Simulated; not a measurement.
Me2Al(BH4) (C2H10AlB), relaxed as a singlet with RKS r2SCAN-D4/def2-SVP, starting from the GFN2-xTB geometry. Force threshold 0.02 eV/Å.

Start:

```xyz
14

Al    0.137   -0.076    0.018
C    -0.490   -1.908   -0.418
C     2.010    0.361    0.514
H    -0.562    1.229   -0.981
B    -1.466    1.474   -0.098
H    -1.020    0.896    0.964
H    -1.008   -1.962   -1.383
H     0.336   -2.627   -0.466
H    -1.198   -2.299    0.322
H     2.723    0.189   -0.301
H     2.118    1.414    0.801
H     2.379   -0.230    1.360
H    -1.508    2.634    0.092
H    -2.450    0.905   -0.425
```

```csv
step,energy (eV),largest force component (eV/Å),SCF passes
1,-9503.9721,1.194,17
2,-9504.0531,0.279,18
3,-9504.0611,0.051,18
4,-9504.0624,0.032,19
5,-9504.0648,0.113,18
6,-9504.0662,0.112,18
7,-9504.0671,0.073,18
8,-9504.0680,0.077,17
9,-9504.0686,0.103,17
10,-9504.0692,0.113,17
11,-9504.0699,0.136,17
12,-9504.0707,0.133,17
13,-9504.0717,0.131,17
14,-9504.0726,0.133,17
15,-9504.0736,0.110,18
16,-9504.0746,0.058,18
17,-9504.0747,0.083,19
18,-9504.0754,0.004,18
19 (rejected),-9504.0722,0.313,17
20,-9504.0757,0.027,18
21 (rejected),-9504.0752,0.167,17
22,-9504.0761,0.043,18
23,-9504.0762,0.080,16
24,-9504.0765,0.043,19
25,-9504.0767,0.017,18
26,-9504.0769,0.018,17
27,-9504.0769,0.027,18
28,-9504.0769,0.012,12
```

Force components are those of the run's own axes.

End:

```xyz
14

Al    0.123   -0.131    0.018
C    -0.468   -1.935   -0.414
C     1.894    0.406    0.623
H    -0.556    1.057   -1.110
B    -1.364    1.462   -0.199
H    -1.147    0.774    0.861
H    -1.516   -1.967   -0.756
H     0.153   -2.386   -1.208
H    -0.385   -2.607    0.459
H     2.668    0.157   -0.125
H     1.964    1.488    0.820
H     2.182   -0.119    1.550
H    -1.067    2.606    0.054
H    -2.482    1.195   -0.573
```

By distances, no bond broke or formed. The bond that changes most is Al1–B5, from 2.23 to 2.19 Å (atoms count from 1).

The force fell under the threshold at step 18, but the optimiser went on. No frequencies were taken in this run, so the end may be a saddle point.

Run time 31 s (4 threads of Arm Neoverse V2 on a shared host).
